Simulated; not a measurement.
Reactions of `C[CH2][AlH][SeH]`.

Computed with an electronic-structure code on PBE0-D4/def2-TZVP structures; ΔE is electronic, products minus reactants. CCSD(T)/CBS is the MP2 limit (def2-TZVPP, def2-QZVPP) plus CCSD(T) − MP2 in def2-TZVPP, frozen cores. This one scheme is used for every species, atoms too. Functionals use def2-TZVPP. No spin–orbit coupling; open shells (•) take unrestricted orbitals. Spin–orbit coupling would lower the free atoms: a little for Al, C; clearly for Se. For Se outer-core shells are correlated without core-valence functions, so the limit isn't a true one: a few kJ/mol of doubt a bond, and 10 to 20 or more in all where bonds break to atoms. Scalar relativity is left out up to krypton. Each species was taken in one conformer, which may not be the lowest.

| reaction | PBE-D4 (eV) | HF/CBS(def2) (eV) | CCSD(T)/CBS(def2) (eV) |
| --- | --- | --- | --- |
| `C[CH2][AlH][SeH]` + `O=CO[SiH3]` → `O=C([SeH])O[SiH3]` + `C[CH2][AlH2]` | 1.54 | 1.75 | 1.70 |
| `C[CH2][AlH][SeH]` + `[AlH2][SiH3]` → `[AlH2][AlH][SeH]` + `CC[SiH3]` | -0.01 | -0.13 | -0.03 |
| `C[CH2][AlH][SeH]` + `N[SiH3]` → `[SiH3][NH][AlH][SeH]` + ethane | -1.12 | -1.30 | -1.21 |
| `C[CH2][AlH][SeH]` + `N[CH]([AlH2])[SiH3]` → `NC([SiH3])[SeH]` + `C[CH2][AlH][AlH2]` | 1.67 | 1.83 | 1.81 |
| `C[CH2][AlH][SeH]` + H₂S → `C[CH2][AlH][SH]` + H₂Se | 0.07 | 0.09 | 0.10 |
| `C[CH2][AlH][SeH]` + `C[SiH2][SiH2][AlH2]` → `C[SiH2][SiH2][SeH]` + `C[CH2][AlH][AlH2]` | 0.84 | 0.79 | 0.86 |
| `C[CH2][AlH][SeH]` + silanol → `C[CH2][AlH][O][SiH3]` + H₂Se | -0.26 | -0.51 | -0.34 |
| `C[CH2][AlH][SeH]` + `N[SiH2]B(F)F` → `N[SiH2][AlH][SeH]` + `CCB(F)F` | -0.45 | -0.45 | -0.40 |
| `C[CH2][AlH][SeH]` → Al• + 2 C• + 7 H• + Se• | 38.98 | 29.11 | 38.78 |
| `C[CH2][AlH][SeH]` + `C[Si](O)(F)F` → `CCO[Si](C)(F)F` + `[AlH2][SeH]` | 0.76 | 0.54 | 0.77 |

Largest T1 diagnostic: 0.018, for Al•.

Wall times of runs on species here (3 to 15 atoms): PBE-D4/def2-TZVPP single point (26 runs), 0.2 to 7 s each on 2 to 4 threads, plus one NVIDIA H100 GPU for one of the runs; CCSD(T)/def2-TZVPP single point (26 runs), 0.3 s to 11 min each on 2 to 4 threads, plus one NVIDIA H100 GPU for one of the runs. They ran on various AMD EPYC, Arm Neoverse and Intel Xeon processors (where recorded). Some hosts and some GPUs were shared, so the times are rough. The program was a development build.
